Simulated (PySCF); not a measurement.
Substituent chemical shifts

Parent skeleton `[CH:1]1=[CH:2][CH2:3][GeH2:4][CH2:5]1`; one hydrogen on atom 3 is replaced by X. Hydrogens on one atom are averaged.

Theory: geometry from PBE0-D3(BJ)/def2-SVP, shieldings: GIAO PBE0/pcSseg-1, in PySCF 2.14 (one computed conformer, non-relativistic Hamiltonian, averaged over atoms made equivalent by symmetry, fast rotation or ring inversion, no solvent).

Chemical shifts δ = σref − σ; ¹³C (σref 184.41) and ¹H (σref 31.27) vs TMS; GeMe4 for ⁷³Ge (σref 1330.28), all at this level.

Parent (X = H): C1 140.6, C2 140.6, C3 16.2, Ge4 -124.2, C5 16.2, H(C1) 6.09, H(C2) 6.09, H(C3) 1.72, H(Ge4) 4.29 ppm. Effects are Δδ = δ(X) − δ(H), positive for deshielding.

Question: Order these by the shift of H(C3), most shielded first.
A. X = NHCOCH3
B. X = OCHF2
C. X = CN
D. X = cPent

Answer: D (+0.00 ppm), C (+0.93 ppm), A (+1.76 ppm), B (+2.69 ppm).

Question: Order these by the shift of H(C2), most shielded first.
A. X = OCHF2
B. X = CN
C. X = cPent

Answer: B (-0.14 ppm), C (+0.02 ppm), A (+0.18 ppm).

Question: Order these by the shift of H(Ge4), most shielded first.
A. X = CN
B. X = cPent
C. X = OCHF2

Answer: B (-0.06 ppm), C (+0.19 ppm), A (+0.35 ppm).

Timing: 5 timed runs behind this (PBE0/pcSseg-1 NMR shielding; inputs of 13 to 26 atoms) took 14 s to 1.8 min of wall time each (median 90 s), on one thread of Arm Neoverse N1 or Arm Neoverse V1. The hosts were shared with other jobs, which can slow a run.
